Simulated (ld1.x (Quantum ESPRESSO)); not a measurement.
## How hard is this antimony (Sb) TM potential?

ld1.x (Quantum ESPRESSO) 7.5 input, shortened:

```
&input
   title='Sb', zed=51., rel=1, dft='PZ', iswitch=3,
   config='[Kr] 4d10 5s1.75 5p3.25'
 /
 &inputp
   pseudotype=2, tm=.true., lloc=-1, rcloc=1.55,
   nlcc=.true., new_core_ps=.true., rcore=1.05
 /
3
5S  1  0   1.75   0.00  1.60  1.60  0.0
4P  2  1   6.00   0.00  1.10  1.10  0.0
4D  3  2  10.00   0.00  1.35  1.35  0.0
 &test
   configts(1)='4p6 4d10 5s1.75 5p3.25'
 /
```

Occupied shells without a wave of their own: 5p. They enter only through the test configuration that unscreens the potential, and ld1.x also counts them in the model core charge.

The pseudo-atom Hamiltonian at the reference potential is diagonalised in spherical Bessel functions j_l(qr) that vanish at 20 bohr, with q² up to the cutoff. All-electron valence levels (Ry): 5s -0.9772, 4p -7.4945, 5p -0.3781, 4d -2.4920.

Q: How do the lowest levels (Ry) of each channel move with the cutoff, and are there ghosts?

A:

| cutoff (Ry) | s #1 | s #2 | p #1 | p #2 | p #3 | d #1 | d #2 | f #1 | f #2 | Σ f·Δε (mRy) |
| --- | --- | --- | --- | --- | --- | --- | --- | --- | --- | --- |
| 8 | -0.9466 | -0.0344 | -3.5038 | -0.0943 | 0.0523 | -0.0927 | 0.0690 | 0.1111 | 0.2328 | 48904.5 |
| 18 | -2.7590 | -0.9394 | -6.4065 | -0.2647 | 0.0335 | -0.7584 | 0.0591 | 0.1111 | 0.2327 | 24289.7 |
| 30 | -4.1585 | -0.9732 | -7.3535 | -0.3562 | 0.0273 | -1.4916 | 0.0559 | 0.1111 | 0.2327 | 10919.1 |
| 50 | -4.3727 | -0.9762 | -7.4414 | -0.3724 | 0.0263 | -2.3017 | 0.0532 | 0.1111 | 0.2327 | 2233.5 |
| 70 | -4.3729 | -0.9775 | -7.4664 | -0.3727 | 0.0263 | -2.4671 | 0.0527 | 0.1111 | 0.2327 | 425.9 |
| 110 | -4.3753 | -0.9779 | -7.4930 | -0.3735 | 0.0262 | -2.4921 | 0.0527 | 0.1111 | 0.2327 | 13.3 |
| 160 | -4.3755 | -0.9780 | -7.4940 | -0.3735 | 0.0262 | -2.4923 | 0.0527 | 0.1111 | 0.2327 | 4.9 |
| 260 | -4.3756 | -0.9780 | -7.4947 | -0.3736 | 0.0262 | -2.4923 | 0.0527 | 0.1111 | 0.2327 | 0.2 |
| 400 | -4.3756 | -0.9780 | -7.4947 | -0.3736 | 0.0262 | -2.4923 | 0.0527 | 0.1111 | 0.2327 | 0.0 |

Result: ghost state, extra bound levels that the all-electron valence spectrum of the same l lacks: s at -59.5 eV (a true bound ghost makes a file unfit for plane-wave use); 10 mRy is reached at 160 Ry and 1 mRy at 200 Ry.

Note: ghost state, extra bound levels that the all-electron valence spectrum of the same l lacks: s at -59.5 eV. A true bound ghost makes a file unfit for plane-wave use. ld1.x takes every shell without a wave as core, so the model core holds the 5p electrons as well and exchange and correlation see them twice. This cancels in the reference configuration, but the file is broken for other ones, and its errors say nothing about a proper core correction. Its largest configuration-test error is -613 meV.

Timing: the calculation behind this took 2.7 s of wall time on one thread (processor not recorded).
